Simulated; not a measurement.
All-electron atom: Th25+ in [Kr] 4d10 4f14 5s2 5p3. Method: non-relativistic Kohn-Sham, PBE, spin-polarised, spherical densities, point nucleus; open shells are filled with parallel spins first (spin-orbit coupling, left out, can overturn this in heavy ions); relativity is left out, which matters for an element this heavy; computed with a radial shooting solver on a logarithmic mesh with Libxc functionals.

Normalised radial functions P(r) = r R(r), r in bohr:

```
   r/bohr * 4d up, o 5s down, + 5p down (the largest magnitude, 1.86, reaches the edge; | marks zero, & curves that meet)
 0.001227                             &o
 0.001395                             &o
 0.001598                             & o
 0.001816                             & o
 0.002081                             & o
 0.002365                             & o
 0.002709                             & o
 0.003079                             &  o
 0.003528                             &  o
 0.004009                             &  o
 0.004593                             *+ o
 0.005221                             *+  o
 0.005981                             *+  o
 0.006798                             *+  o
 0.007788                             *+  o
 0.008852                             * + o
  0.01014                             * + o
  0.01153                             * + o
  0.01321                             |* &
  0.01501                             |* &
   0.0172                             |*o +
  0.01954                             |&   +
  0.02239                             o *  +
  0.02545                           o |  *  +
  0.02916                          o  |  *  +
  0.03314                        o    |   * +
  0.03796                       o     |     &
  0.04315                       o     |     +*
  0.04943                       o     |    +   *
  0.05618                       o     |  +       *
  0.06437                         o   |+           *
  0.07316                           & |              *
  0.08382                         +   |o              *
  0.09526                      +      |    o          *
   0.1091                     +       |      o       *
    0.124                    +        |        o   *
   0.1421                     +       |        &
   0.1615                        +    |  *   o
   0.1851                         *   + o
   0.2103                  *       o  |    +
    0.241           *        o        |        +
   0.2739     *           o           |           +
   0.3138  *             o            |           +
   0.3566  *                o         |        +
   0.4086    *                     o  |  +
   0.4643        *                +   |    o
    0.532             *   +           |            o
   0.6046           +      *          |                  o
   0.6927        +             *      |                    o
   0.7873         +               *   |                   o
    0.902            +              * |               o
    1.025                 +          *|          o
    1.175                     +       *      o
    1.335                         +   *  o
    1.529                           + *o
    1.738                            +&
    1.991                             &
    2.263                             &
```

4d up: eigenvalue -1267.1 eV, 1 radial node at r = 0.172 bohr, <r> = 0.369 bohr, 90 % of the charge inside 0.543 bohr. 5s down: eigenvalue -749.66 eV, 4 radial nodes at r = 0.0213, 0.0790, 0.195, 0.432 bohr, <r> = 0.718 bohr, 90 % of the charge inside 0.999 bohr. 5p down (empty): eigenvalue -698.00 eV, 3 radial nodes at r = 0.0674, 0.187, 0.434 bohr, <r> = 0.736 bohr, 90 % of the charge inside 1.03 bohr.

The run behind this needed 0.19 s of wall time on one thread (processor not recorded).
